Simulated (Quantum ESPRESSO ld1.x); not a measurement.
All-electron atom: Cm+ in [Xe] 4f14 5d10 5f7 6s1.5 6p6 7s2 7p0.5 (fractional occupations, a model configuration).

Calculated with ld1.x of Quantum ESPRESSO 7.5: Dirac Kohn-Sham, revPBE, spin-unpolarised, spherical densities, point nucleus; open shells fill j = l - 1/2 first.

Energy parts (hartree):
part                     energy
total                 -31365.88
kinetic                39504.69
electron-nucleus      -81924.96
Hartree                11573.16
exchange-correlation    -518.78

Orbitals (lengths in bohr, moments of r in powers of bohr):
[
 {"orbital": "1s1/2", "occ.": "2", "eigenvalue (hartree)": "-4728.03", "<r^2>": "0.0002309", "<r^4>": "1.549e-07"},
 {"orbital": "2s1/2", "occ.": "2", "eigenvalue (hartree)": "-897.904", "<r^2>": "0.003379", "<r^4>": "0.00002057"},
 {"orbital": "2p1/2", "occ.": "2", "eigenvalue (hartree)": "-866.575", "<r^2>": "0.002308", "<r^4>": "0.00001163"},
 {"orbital": "2p3/2", "occ.": "4", "eigenvalue (hartree)": "-692.220", "<r^2>": "0.003469", "<r^4>": "0.00002369"},
 {"orbital": "3s1/2", "occ.": "2", "eigenvalue (hartree)": "-230.104", "<r^2>": "0.02191", "<r^4>": "0.0007309"},
 {"orbital": "3p1/2", "occ.": "2", "eigenvalue (hartree)": "-215.945", "<r^2>": "0.01961", "<r^4>": "0.0006160"},
 {"orbital": "3p3/2", "occ.": "4", "eigenvalue (hartree)": "-175.315", "<r^2>": "0.02568", "<r^4>": "0.001033"},
 {"orbital": "3d3/2", "occ.": "4", "eigenvalue (hartree)": "-153.443", "<r^2>": "0.01916", "<r^4>": "0.0006462"},
 {"orbital": "3d5/2", "occ.": "6", "eigenvalue (hartree)": "-145.415", "<r^2>": "0.02076", "<r^4>": "0.0007470"},
 {"orbital": "4s1/2", "occ.": "2", "eigenvalue (hartree)": "-60.4623", "<r^2>": "0.1007", "<r^4>": "0.01451"},
 {"orbital": "4p1/2", "occ.": "2", "eigenvalue (hartree)": "-54.0177", "<r^2>": "0.09996", "<r^4>": "0.01464"},
 {"orbital": "4p3/2", "occ.": "4", "eigenvalue (hartree)": "-43.1978", "<r^2>": "0.1265", "<r^4>": "0.02326"},
 {"orbital": "4d3/2", "occ.": "4", "eigenvalue (hartree)": "-33.1092", "<r^2>": "0.1245", "<r^4>": "0.02379"},
 {"orbital": "4d5/2", "occ.": "6", "eigenvalue (hartree)": "-31.1514", "<r^2>": "0.1327", "<r^4>": "0.02695"},
 {"orbital": "4f5/2", "occ.": "6", "eigenvalue (hartree)": "-17.8687", "<r^2>": "0.1232", "<r^4>": "0.02668"},
 {"orbital": "4f7/2", "occ.": "8", "eigenvalue (hartree)": "-17.3402", "<r^2>": "0.1271", "<r^4>": "0.02833"},
 {"orbital": "5s1/2", "occ.": "2", "eigenvalue (hartree)": "-14.0674", "<r^2>": "0.4212", "<r^4>": "0.2481"},
 {"orbital": "5p1/2", "occ.": "2", "eigenvalue (hartree)": "-11.4906", "<r^2>": "0.4535", "<r^4>": "0.2926"},
 {"orbital": "5p3/2", "occ.": "4", "eigenvalue (hartree)": "-8.80084", "<r^2>": "0.5739", "<r^4>": "0.4694"},
 {"orbital": "5d3/2", "occ.": "4", "eigenvalue (hartree)": "-5.05404", "<r^2>": "0.7084", "<r^4>": "0.7538"},
 {"orbital": "5d5/2", "occ.": "6", "eigenvalue (hartree)": "-4.65286", "<r^2>": "0.7586", "<r^4>": "0.8663"},
 {"orbital": "5f5/2", "occ.": "6", "eigenvalue (hartree)": "-0.65625", "<r^2>": "1.709", "<r^4>": "6.037"},
 {"orbital": "5f7/2", "occ.": "1", "eigenvalue (hartree)": "-0.60380", "<r^2>": "1.813", "<r^4>": "6.908"},
 {"orbital": "6s1/2", "occ.": "1.5", "eigenvalue (hartree)": "-2.43326", "<r^2>": "2.005", "<r^4>": "5.744"},
 {"orbital": "6p1/2", "occ.": "2", "eigenvalue (hartree)": "-1.66480", "<r^2>": "2.480", "<r^4>": "9.070"},
 {"orbital": "6p3/2", "occ.": "4", "eigenvalue (hartree)": "-1.21415", "<r^2>": "3.336", "<r^4>": "16.61"},
 {"orbital": "7s1/2", "occ.": "2", "eigenvalue (hartree)": "-0.41869", "<r^2>": "12.78", "<r^4>": "239.1"},
 {"orbital": "7p1/2", "occ.": "0.5", "eigenvalue (hartree)": "-0.27283", "<r^2>": "18.83", "<r^4>": "531.5"},
 {"orbital": "7p3/2", "occ.": "0", "eigenvalue (hartree)": "-0.22393", "<r^2>": "24.74", "<r^4>": "909.9"}
]

The highest occupied level is 7p1/2 at -7.424 eV. Summed over all electrons, <r^2> = 84.15 bohr^2, which gives a Langevin (diamagnetic) susceptibility term of -66.7 x 10^-6 cm^3/mol.

Timing: the run behind this took 2 s on one thread (processor not recorded).
